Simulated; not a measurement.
Ideal-gas functions of GaH4ISSi (`S[SiH2][GaH][I]`) at 600 K and 1 bar, from a frequency run at PBE0-D4/def2-TZVP.

Molar mass 260.81 g/mol, point group C1 (symmetry number 1), electronic degeneracy 1, moments of inertia 257.072, 701.857, 932.597 u Å². Harmonic wavenumbers (cm⁻¹, unscaled): 23, 61, 128, 219, 233, 329, 369, 458, 522, 579, 625, 733, 842, 933, 1981, 2192, 2225, 2660.

Use S(trans) = R[1.5 ln M + 2.5 ln T − 1.1517]; rotational temperatures θ = 24.2544 K / I; S(rot) = R[ln(√π/σ · √(T³/θAθBθC)) + 1.5]; for each mode x = 1.438777 ν̃/T, S = R[x/(eˣ − 1) − ln(1 − e⁻ˣ)] and H = RT x/(eˣ − 1); 1 cm⁻¹ = 0.0119627 kJ/mol; R = 8.31446 J/(mol·K).

**Question.** By hand: the entropy, in J/(mol·K).

**Answer.** Translation 192.8. Rotation: θ = 0.0943, 0.0346, 0.026 K, giving 136.0. Vibration, mode by mode: 32.41, 24.30, 18.17, 13.76, 13.26, 10.50, 9.60, 7.94, 6.97, 6.22, 5.69, 4.62, 3.75, 3.16, 0.42, 0.27, 0.25, 0.10, in all 161.4. Electronic 0.0. Sum 490.2 J/(mol·K).

**Question.** By hand: H − E and G − E in kJ/mol, counted from the electronic energy.

**Answer.** Zero-point energy ½ × 15112 × 0.0119627 = 90.4; thermal vibration 42.6; translation, rotation and pV give 4 RT = 20.0. H − E = 153.0 kJ/mol, and G − E = 153.0 − 600 × 490.2/1000 = -141.1 kJ/mol.

Vibration gives 33 % of the entropy, 74.9 J/(mol·K) of it from the modes under 150 cm⁻¹: soft modes count most, and the harmonic formula is weakest for them. The sum counts one conformer and one mirror image; others add a mixing term.

Wall times of runs on this molecule (8 atoms): PBE0-D4/def2-TZVP relaxation, 49 s; PBE0-D4/def2-TZVP vibrational analysis, 1.8 min. They ran on 4 threads of Intel Xeon 6975P-C. The hosts were shared, so the times are rough. The program was a development build.
